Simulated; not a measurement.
Reaction (substitution at a C–Si bond): `C[SiH2]C(O)(F)F` + CH₃NH₂ → `CNC(O)(F)F` + `C[SiH3]`

Computed with an electronic-structure code on PBE0-D4/def2-TZVP structures; ΔE is electronic, products minus reactants. CCSD(T)/CBS adds triple-zeta CCSD(T) − MP2 to the extrapolated MP2 energy (def2 sets, frozen cores). This one scheme is used for every species. DFT in def2-TZVPP. B3LYP here is the variant with VWN-RPA as its local correlation; programs differ in this. Each species was taken in one conformer, which may not be the lowest.

```tsv
level	ΔE (kJ/mol)	difference from CCSD(T)/CBS
PBE-D4	-8.6	4.6
r2SCAN-D4	-17.6	-4.4
PBE0-D4	-16.8	-3.6
B3LYP-D4	-9.9	3.3
ωB97X-V	-18.2	-5.0
ωB97M-V	-15.7	-2.5
B2PLYP	-14.1	-0.9
PBE	-9.2	4.0
r2SCAN	-17.8	-4.6
PBE0	-17.5	-4.3
B3LYP	-10.9	2.3
HF/def2-TZVPP	-29.9	-16.7
MP2/def2-TZVPP	-18.9	-5.7
SCS-MP2/def2-TZVPP	-18.6	-5.4
CCSD/def2-TZVPP	-20.8	-7.6
CCSD(T)/def2-TZVPP	-19.9	-6.7
HF/def2-QZVPP	-29.1	-15.9
MP2/def2-QZVPP	-14.8	-1.6
SCS-MP2/def2-QZVPP	-14.6	-1.4
HF/CBS(def2)	-28.9	-15.7
MP2/CBS(def2)	-12.2	1.0
CCSD/CBS(def2)	-14.1	-0.9
CCSD(T)/CBS	-13.2	0
```

Largest T1 diagnostic among the species: 0.012.

From PBE to PBE0 (25 % exact exchange), in def2-TZVPP and without D4, ΔE moves by −8.3 kJ/mol. In def2-TZVPP, CCSD(T) changes the Hartree–Fock value by +10.0 kJ/mol (the triples alone add +0.8 kJ/mol) and MP2 changes it by +11.0 kJ/mol.

CCSD(T)/CBS has its own doubt, a few kJ/mol and more with outer-core shells, so smaller differences from it don't rank the levels.

Wall times of runs on species here (7 to 12 atoms): PBE-D4/def2-TZVPP single point (4 runs), 0.75 to 2.8 s each; r2SCAN-D4/def2-TZVPP single point (4 runs), 1.4 to 5.5 s each; PBE0-D4/def2-TZVP relaxation (4 runs), 2.9 to 37 s each; CCSD(T)/def2-TZVPP single point (4 runs), 3.9 s to 5.2 min each. They ran on 2 to 4 threads of various Arm Neoverse and Intel Xeon processors (where recorded). Some hosts were shared with other jobs. The program was a development build.
